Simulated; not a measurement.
System: CH$_{3}$Br$_{3}$GeO (charge 0, singlet). SMILES: C[O][Ge]([Br])([Br])[Br]
Geometry from a B3LYP-D3(BJ)/def2-TZVP optimisation:
```xyz
9

C     -2.9688    -0.0931    -0.1725
O     -1.7741    -0.1899    -0.9523
Ge    -0.2017    -0.0331    -0.1812
Br     0.0592    -1.6736     1.4244
Br     1.3445    -0.2627    -1.8512
Br    -0.0231     2.0320     0.8388
H     -3.0500     0.8842     0.3093
H     -3.8007    -0.2208    -0.8634
H     -3.0109    -0.8770     0.5876
```

Wanted: atomisation energy (electronic, to ground-state atoms), in kcal/mol. Correlated levels leave the core frozen unless marked. Open shells are spin-unrestricted. Spin-orbit coupling is left out. The frozen core is the preceding noble-gas configuration, with the filled d and f shells of earlier blocks. No relativistic terms. The coupled-cluster limit lacks core correlation, which all-electron functionals hold. Basis-set limits of correlation are two-point, X^-3; Hartree-Fock from the larger set.

```csv
level,program,atomisation energy (kcal/mol)
HF/6-31G*,unnamed code,477.8
PBE-D4/def2-TZVPD,unnamed code + dftd4,717.8
r2SCAN/def2-TZVPD,unnamed code,706.0
B3LYP-D3(BJ)/def2-TZVPD,unnamed code + dftd3,693.1
B3LYP/def2-TZVPD,unnamed code,678.9
BHLYP-D3(BJ)/def2-TZVPD,unnamed code + dftd3,670.8
HSE06-D3(BJ)/def2-TZVPD,unnamed code + dftd3,702.6
```

**Question.** Predict the CCSD(T)/CBS(aug-cc-pVTZ,aug-cc-pVQZ) result.

**Answer.** 704.2 kcal/mol
